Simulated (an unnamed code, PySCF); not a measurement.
System: H₃O, charge 0, multiplicity 2. SMILES: O.[H]
Structure (B3LYP-D3(BJ)/def2-TZVP (unnamed code) minimum search):
```
O
H 1 0.9628
H 1 0.9639 2 105.17
H 3 2.2062 1 168.20 2 0.00
```
Charge 0, spin multiplicity 2.

Quantity: vertical ionisation energy (to the triplet state of charge +1; each state is the SCF solution reached for its spin), in eV. Cores are frozen in the correlated levels unless marked. UHF or UKS for open shells. No spin-orbit coupling. No relativistic terms. Basis-set limits of correlation are two-point, X^-3; Hartree-Fock from the larger set.

CCSD(T)/CBS(aug-cc-pVTZ,aug-cc-pVQZ) (unnamed code) gives 12.64 eV.

Another calculation gave 12.40 eV. Which level was it?
(A) SVWN5/def2-TZVPD (unnamed code)
(B) M06-2X/def2-TZVPD (PySCF)
(C) BHLYP/def2-TZVPD (unnamed code)
(D) r2SCAN/def2-TZVPD (unnamed code)

D, r2SCAN/def2-TZVPD (unnamed code). The others give 12.61 (M06-2X), 12.25 (BHLYP), 12.96 (SVWN5) eV.
